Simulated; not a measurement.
Coulomb parameter of the 5f shell of the fermium ion Fm+ in the model configuration [Rn] 5f11.5 7s1.5, as a second difference U = [E(n + 0.25) + E(n - 0.25) - 2 E(n)] / (0.25)^2 with all orbitals relaxed. "Bare": the charge of the atom changes with n. "Screened": the 7s shell takes up the change at fixed total charge, which measures U(5f,5f) + U(7s,7s) - 2 U(5f,7s). All-electron calculation, Dirac Kohn-Sham, PBE, spin-unpolarised, spherical densities, point nucleus; open shells are shared between the two j in proportion to 2j + 1. Program: a radial shooting solver on a logarithmic mesh with Libxc functionals. Estimate both.

Answer. U(bare) = 13.382 eV, U(screened by 7s) = 4.366 eV.

Time and hardware: 5 timed runs behind this took 0.35 s of wall time each, on one thread (processor not recorded).
